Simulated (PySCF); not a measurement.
Trends in electronic spectra. Computed, not measured: TDDFT CAM-B3LYP/def2-SVPD, vertical, gas phase, core orbitals frozen in the response in PySCF 2.14.0, density-fitted response routines. Geometries: PBE0-D3(BJ)/def2-SVP; one conformer of each isolated species. Triplets are in the Tamm–Dancoff approximation. Atoms past krypton carry core potentials; spin–orbit coupling is left out.

Question: Rank by computed lowest singlet excitation energy, highest first.
A. `C/C(F)=C/F`
B. `[SiH2](C#N)N=C`
C. `O=C1C=CC[C@@H]1F`
D. `[GeH3][C]#C[SiH2]/C=N/C`
E. `[F][Ta]([F])([F])([F])[F]`
F. `[CH3][AlH][F]`
G. `F[C@@H]1C[C@@H]1F`

Answer: E (7.91 eV), G (7.54 eV), A (6.45 eV), F (5.96 eV), D (4.43 eV), B (4.09 eV), C (3.84 eV).

```tsv
SMILES	S1 (eV)	f (S1)	T1 (eV)	gap (eV)	HOMO (eV)	S1 mainly
[F][Ta]([F])([F])([F])[F]	7.91	0.000	7.43	12.26	-13.98	H→L (64%)
F[C@@H]1C[C@@H]1F	7.54	0.001	7.15	11.06	-9.84	H→L (80%)
C/C(F)=C/F	6.45	0.013	4.35	9.79	-8.63	H→L (77%)
[CH3][AlH][F]	5.96	0.003	5.54	9.76	-9.79	H→L (99%)
C/N=C/[SiH2]C#[C][GeH3]	4.43	0.004	–	8.72	-8.58	H→L (79%)
C=N[SiH2]C#N	4.09	0.000	3.48	8.76	-9.26	H→L (96%)
O=C1C=CC[C@@H]1F	3.84	0.000	–	8.18	-8.94	H→L (93%)
```

H and L stand for HOMO and LUMO; a dash means that no computed state gives the value.

- `[F][Ta]([F])([F])([F])[F]`: for S1 the Löwdin share of tantalum is at most 2% in HOMO and 70% in LUMO (ligand-to-metal charge transfer by this measure).
- `F[C@@H]1C[C@@H]1F`: Löwdin shares by element: HOMO carbon 49% or more, fluorine 32% (atoms not listed hold the other 20%); LUMO carbon 52%, hydrogen 12% or more (atoms not listed hold the other 36%).
- `C/C(F)=C/F`: Löwdin shares by element: HOMO carbon 62% or more, fluorine 25%; LUMO carbon 60%, hydrogen 11% or more (atoms not listed hold the other 28%).
- `[CH3][AlH][F]`: Löwdin shares by element: HOMO carbon 34%, aluminium 26%, hydrogen 22% or more, fluorine 5%; LUMO aluminium 61%, hydrogen 13% or more, carbon 11%, fluorine 10%.
- `C/N=C/[SiH2]C#[C][GeH3]`: Löwdin shares by element: HOMO nitrogen 49%, carbon 24% or more, hydrogen 7% or more (atoms not listed hold the other 20%); LUMO carbon 32% or more, nitrogen 26%, silicon 12% (atoms not listed hold the other 30%).
- `C=N[SiH2]C#N`: Löwdin shares by element: HOMO nitrogen 58% or more, carbon 16% or more, silicon 9%, hydrogen 7% or more; LUMO carbon 40% or more, nitrogen 31% or more, silicon 7%, hydrogen 7% or more (atoms not listed hold the other 16%).
- `O=C1C=CC[C@@H]1F`: Löwdin shares by element: HOMO oxygen 55%, carbon 33% or more; LUMO carbon 62% or more, oxygen 20% (atoms not listed hold the other 18%).

Cost: 7 timed runs behind this (TDDFT CAM-B3LYP/def2-SVPD; inputs of 6 to 16 atoms) took 19 s to 2.1 min of wall time each (median 27 s), on one thread of Arm Neoverse V1 or Intel Xeon Platinum 8488C (where recorded). Some hosts were shared with other jobs, which can slow a run.
